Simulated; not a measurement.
Reactions of CH7GeNO (`C[NH][GeH2][OH]`).

Computed with an electronic-structure code on PBE0-D4/def2-TZVP structures; ΔE is electronic, products minus reactants. CCSD(T)/CBS is the MP2 limit (def2-TZVPP, def2-QZVPP) plus CCSD(T) − MP2 in def2-TZVPP, frozen cores. This one scheme is used for every species. DFT in def2-TZVPP. B3LYP here is the variant with VWN-RPA as its local correlation; programs differ in this. Triplets are unrestricted, without spin–orbit coupling. Elements past krypton have def2 core potentials. For Ge, Nb, Se, Sn outer-core shells are correlated without core-valence functions, which leaves a few kJ/mol of doubt a bond. Scalar relativity is left out up to krypton. Each species was taken in one conformer, which may not be the lowest.

```csv
reaction,PBE-D4 (eV),B3LYP-D4 (eV),MP2/CBS(def2) (eV)
`C[NH][GeH2][OH]` + `C[SiH](O)O` → `C[SiH](O)[O][GeH2][OH]` + CH₃NH₂,-0.43,-0.50,-0.43
`C[NH][GeH2][OH]` + SiH₄ → `C[NH][GeH2][SiH3]` + H₂O,0.14,0.30,0.31
`C[NH][GeH2][OH]` + H₂ → `C[NH][GeH3]` + H₂O,0.21,0.23,0.27
`C[NH][GeH2][OH]` + `[CH3][Nb]([F])(=[S])[Cl]` → `C[NH][GeH2][CH3]` + `[OH][Nb]([F])(=[S])[Cl]`,-1.03,-1.00,-0.96
`C[NH][GeH2][OH]` → `[CH2]` (triplet) + `[NH2][GeH2][OH]`,4.26,4.13,4.28
`C[NH][GeH2][OH]` + `O[SiH](O)[SiH3]` → `[OH][GeH2][SiH](O)O` + `CN[SiH3]`,-0.41,-0.49,-0.47
`C[NH][GeH2][OH]` + `C[O][SnH2][Se]C` → `C[Se][GeH2][OH]` + `C[NH][SnH2][O]C`,0.32,0.34,0.38
`C[NH][GeH2][OH]` → `[CH3][GeH]([NH2])[OH]`,-0.78,-0.77,-0.89
`C[NH][GeH2][OH]` → `[NH2][GeH2][CH2]O`,0.61,0.72,0.78
`C[NH][GeH2][OH]` + CH₄ → `C[NH][GeH2][CH3]` + H₂O,0.57,0.64,0.56
```

Q: Give the CCSD(T)/CBS values in the same order. (Best estimate.)

A: the program gave: -0.45, 0.27, 0.21, -0.95, 4.16, -0.43, 0.37, -0.85, 0.73, 0.55 eV.

Largest T1 diagnostic: 0.023, for `[OH][Nb]([F])(=[S])[Cl]`.

Wall-clock times of runs on species here (2 to 14 atoms): PBE-D4/def2-TZVPP single point (23 runs), 0.1 to 4.6 s each on 2 to 4 threads, plus one NVIDIA H100 GPU for 3 of the runs; PBE0-D4/def2-TZVP vibrational analysis (15 runs), 0.15 s to 3.3 min each on 2 to 4 threads, plus one NVIDIA H100 GPU for one of the runs. They ran on various AMD EPYC, Arm Neoverse and Intel Xeon processors (where recorded). Some hosts and some GPUs were shared, and the program was a development build.
